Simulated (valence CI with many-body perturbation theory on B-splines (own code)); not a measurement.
## Level structure of Md LXXXVII

Computed by relativistic CI+MBPT: five valence electrons over a frozen Dirac-Fock core [Ne], a basis of 11 s, 11 p, 10 d, 8 f, 5 g, 2 h functions for each j, with the one-electron correlation potential Σ1 (screened to all orders), the two-electron term Σ2, the three-electron term Σ3, Breit, model QED; selected single and double excitations, second order for the rest, scaled by the run's own slope (own B-spline code, finite nucleus).

The last digits are not significant, and no measured levels were compared; by estimate large intervals hold to a few tenths of a per cent, small ones and those within an open d or f shell to about a per cent. Among the levels kept, up to 3500 cm⁻¹ of a level comes from second order outside the variational space, and about a tenth of that is noise between levels of different J, which matters for small intervals.

Levels 136 to 175 of 175, with energies above the lowest level, (3s^2 3p1/2^2 3p3/2) J=3/2. "Leading %" is the weight of the configuration and term that name the level; weights of strongly mixed levels are sums over their largest components and can fall short. In the jj column 3d3/2^4 stands for four electrons in 3d with j = 3/2. Lifetimes count E1, E2, E3, M1 and M2 decay at the calculated energies, and are blank where another channel may lead or the interval is too uncertain; long ones can be off by a factor of two.

```tsv
No.	Configuration	Term	J	E (eV)	Leading %	Leading jj	g	Lifetime
136	3s.3p3.3d	4D°	5/2	4362.0	25	3s 3p1/2 3p3/2^2 3d5/2 (73 %)	1.180	39.4 fs
137	3s.3p2.3d2	4P	3/2	4365.1	14	3s 3p1/2 3p3/2 3d3/2^2 (83 %)	1.173	18.3 fs
138	3s.3p2.3d2	4G	5/2	4366.1	26	3s 3p1/2 3p3/2 3d3/2^2 (95 %)	0.930	14.1 fs
139	3s.3p2.3d2	2G	7/2	4373.5	27	3s 3p1/2 3p3/2 3d3/2^2 (95 %)	0.945	15.2 fs
140	3s.3p3.3d	2D°	5/2	4376.7	38	3s 3p1/2 3p3/2^2 3d5/2 (92 %)	1.192	75.9 fs
141	3s.3p2.3d2	4D	5/2	4378.7	17	3s 3p1/2 3p3/2 3d3/2^2 (98 %)	1.150	15.2 fs
142	3p4.3d	2D	3/2	4379.1	22	3s 3p1/2 3p3/2 3d3/2^2 (54 %)	1.131	15.5 fs
143	3s.3p3.3d	4D°	7/2	4381.1	37	3s 3p1/2 3p3/2^2 3d5/2 (92 %)	1.206	17.3 fs
144	3s.3p2.3d2	4D	3/2	4381.8	23	3s 3p1/2 3p3/2 3d3/2^2 (89 %)	1.206	12.1 fs
145	3s.3p3.3d	2P°	3/2	4383.7	22	3s 3p1/2 3p3/2^2 3d5/2 (76 %)	1.089	68.1 fs
146	3s.3p3.3d	2F°	7/2	4383.7	41	3s 3p1/2 3p3/2^2 3d5/2 (86 %)	1.196	38.4 fs
147	3s.3p3.3d	2D°	5/2	4388.3	30	3s 3p1/2 3p3/2^2 3d5/2 (83 %)	1.086	41.5 fs
148	3s.3p2.3d2	2D	5/2	4391.5	25	3s 3p1/2 3p3/2 3d3/2^2 (96 %)	1.293	20.8 fs
149	3s.3p3.3d	2S°	1/2	4392.8	20	3s 3p1/2 3p3/2^2 3d5/2 (66 %)	1.214	49.1 fs
150	3s.3p2.3d2	4P	1/2	4392.8	21	3s 3p1/2 3p3/2 3d3/2^2 (81 %)	1.828	9.20 fs
151	3s.3p2.3d2	4D	7/2	4395.6	10	3s 3p1/2 3p3/2 3d3/2^2 (71 %)	1.152	9.26 fs
152	3s.3p3.3d	2D°	3/2	4404.2	21	3s 3p1/2 3p3/2^2 3d5/2 (83 %)	1.115	26.4 fs
153	3s.3p3.3d	2D°	3/2	4411.1	21	3s 3p1/2 3p3/2^2 3d5/2 (75 %)	1.200	23.6 fs
154	3s.3p3.3d	4D°	5/2	4411.5	13	3s 3p1/2 3p3/2^2 3d5/2 (72 %)	1.130	19.3 fs
155	3s2.3p.3d2	4G°	9/2	4414.5	44	3s^2 3p3/2 3d3/2 3d5/2 (67 %)	1.137	12.9 fs
156	3s2.3d3	2D	3/2	4415.1	12	3s 3p1/2 3p3/2 3d3/2^2 (56 %)	0.955	10.6 fs
157	3s2.3p.3d2	2H°	11/2	4416.2	72	3s^2 3p3/2 3d3/2 3d5/2 (96 %)	1.114	26.8 fs
158	3s.3p2.3d2	2P	1/2	4425.1	37	3s 3p1/2 3p3/2 3d3/2^2 (98 %)	1.137	9.33 fs
159	3s2.3p.3d2	4F°	7/2	4427.0	26	3s^2 3p3/2 3d3/2 3d5/2 (61 %)	1.197	10.2 fs
160	3s2.3p.3d2	2G°	7/2	4430.9	40	3s^2 3p3/2 3d3/2 3d5/2 (92 %)	1.082	20.9 fs
161	3s2.3p.3d2	4D°	5/2	4434.5	41	3s^2 3p3/2 3d3/2 3d5/2 (75 %)	1.258	14.7 fs
162	3s2.3p.3d2	4P°	5/2	4435.3	28	3s^2 3p3/2 3d3/2 3d5/2 (75 %)	1.189	14.0 fs
163	3s2.3p.3d2	4D°	3/2	4440.3	23	3s^2 3p3/2 3d3/2 3d5/2 (67 %)	1.086	12.1 fs
164	3s.3p2.3d2	2F	5/2	4445.3	29	3s 3p1/2 3p3/2 3d3/2^2 (89 %)	0.964	6.81 fs
165	3s2.3p.3d2	2S°	1/2	4449.6	21	3s^2 3p3/2 3d3/2 3d5/2 (58 %)	1.514	10.0 fs
166	3s.3p2.3d2	2D	3/2	4449.8	15	3s 3p1/2 3p3/2 3d3/2^2 (83 %)	0.909	8.12 fs
167	3s.3p2.3d2	2P	1/2	4454.3	31	3s 3p1/2 3p3/2 3d3/2^2 (91 %)	1.073	7.42 fs
168	3s2.3p.3d2	2G°	7/2	4459.6	32	3s^2 3p3/2 3d3/2 3d5/2 (77 %)	1.096	12.6 fs
169	3s2.3p.3d2	2G°	9/2	4463.0	59	3s^2 3p3/2 3d3/2 3d5/2 (84 %)	1.071	15.2 fs
170	3s2.3p.3d2	4D°	5/2	4468.9	30	3s^2 3p3/2 3d3/2 3d5/2 (70 %)	1.171	11.6 fs
171	3s2.3p.3d2	2D°	3/2	4472.1	48	3s^2 3p3/2 3d3/2 3d5/2 (87 %)	0.976	16.4 fs
172	3s2.3p.3d2	4S°	3/2	4480.4	23	3s^2 3p3/2 3d3/2 3d5/2 (62 %)	1.315	9.59 fs
173	3s2.3p.3d2	2P°	1/2	4482.4	69	3s^2 3p3/2 3d3/2 3d5/2 (93 %)	0.626	19.6 fs
174	3s2.3p.3d2	2F°	5/2	4485.5	63	3s^2 3p3/2 3d3/2 3d5/2 (80 %)	0.915	13.5 fs
175	3s2.3d3	2D	3/2	4516.0	26	3s^2 3d3/2^3 (60 %)	0.809	5.22 fs
```

Where two levels of one J and parity lie close, their mixing, g and order are uncertain.

Run time: the run behind this needed 2.5 min of wall time on one thread of Arm Neoverse V1. The host was shared, so the time is rough.
